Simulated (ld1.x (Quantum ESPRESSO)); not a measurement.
# What the settings do to the TM potential of Pa (Z = 91)

Base potential:

- Element: protactinium
- Generator: ld1.x (Quantum ESPRESSO) 7.5
- Type: norm-conserving Troullier–Martins (Kleinman–Bylander form)
- Functional: PBE
- Relativity: scalar-relativistic
- Frozen core: [Rn]
- Valence charge: 5
- Reference configuration: 5f2 6d2 7s1 7p0
- Partial waves: 7s (bound): rc 3.10 bohr; 7p (bound, empty): rc 4.20 bohr; 6d (bound): rc 3.95 bohr; 5f (bound): rc 1.35 bohr
- Local potential: the f channel
- Core correction: Bessel-smoothed model core, default radius (core density twice the valence density)

Cutoffs, loose and tight: the cutoffs (Ry, on a coarse ladder) from which the occupation-weighted sum of valence levels, in a spherical-Bessel basis at the reference potential, stays within 10 and 1 mRy of its value at 400 Ry. They do not see the model core or the augmentation charge, which bear on the density cutoff. Test errors are all-electron minus pseudo excitation energies from the reference, over the configurations 5f2 6d1 7s2 7p0; 5f2 6d1 7s1 7p0; 5f2 6d1 7s0 7p0; 5f2 6d2 7s0 7p0; 5f1 6d0 7s0 7p0; 5f3 6d0 7s2 7p0; 5f2 6d0 7s0 7p0. A dash means not determined; rows that change the core or the reference have their own tests.

A true bound ghost makes a file unfit for plane-wave use even where its test errors are small: the radial tests pick states by their node count and pass the ghost by.

| change | outcome | cutoff, loose | cutoff, tight | bound ghosts | largest test error (meV) |
| --- | --- | --- | --- | --- | --- |
| base | generated | 100 Ry | 120 Ry | s, p, d | -2272 |
| wave 6d (bound): rc 3.95 bohr becomes 6d (bound): rc 2.96 bohr | generated | 100 Ry | 120 Ry | s, p, d | -2280 |
| all radii but the core radius scaled by about 1.08 (s 3.34, p 4.52, d 4.26, f 1.46 bohr) | generated | 100 Ry | 110 Ry | s, p, d | -2174 |
| type ultrasoft; waves now 7s (bound): rcut 2.70, rcutus 3.10 bohr; 7s channel at 3.7 Ry: rcut 2.70, rcutus 3.10 bohr; 7p (bound): rcut 3.65, rcutus 4.20 bohr; 7p channel at 0.7 Ry: rcut 3.65, rcutus 4.20 bohr; 6d (bound): rcut 3.45, rcutus 3.95 bohr; 6d channel at 0.2 Ry: rcut 3.45, rcutus 3.95 bohr; 5f (bound): rcut 1.15, rcutus 1.35 bohr; 5f channel at 0.25 Ry: rcut 1.15, rcutus 1.35 bohr; local potential all-electron potential smoothed inside 4.15 bohr (lloc = -1); augmentation PSQ, inside the norm-conserving radii | failed: chargeps: negative rho | – | – | – | – |
| wave 7p (bound): rc 4.20 bohr becomes 7p (bound): rc 3.40 bohr | generated | 100 Ry | 120 Ry | s, p, d | -2272 |
| wave 7s (bound): rc 3.10 bohr becomes 7s (bound): rc 3.22 bohr | generated | 100 Ry | 120 Ry | s, p, d | -2260 |
| functional LDA (PZ) | generated | 100 Ry | 120 Ry | s, p, d | -2253 |

What comes out with this change to the base: local potential all-electron potential smoothed inside 2.10 bohr (lloc = -1)?

outcome: generated; cutoff, loose: 100 Ry; cutoff, tight: 120 Ry; bound ghosts: s, p; largest test error (meV): -2285.

Cost: 8 timed runs behind this (1 unconverged or failed) lasted 0.63 to 2.8 s of wall time each (median 1.9 s), on one thread (processor not recorded).
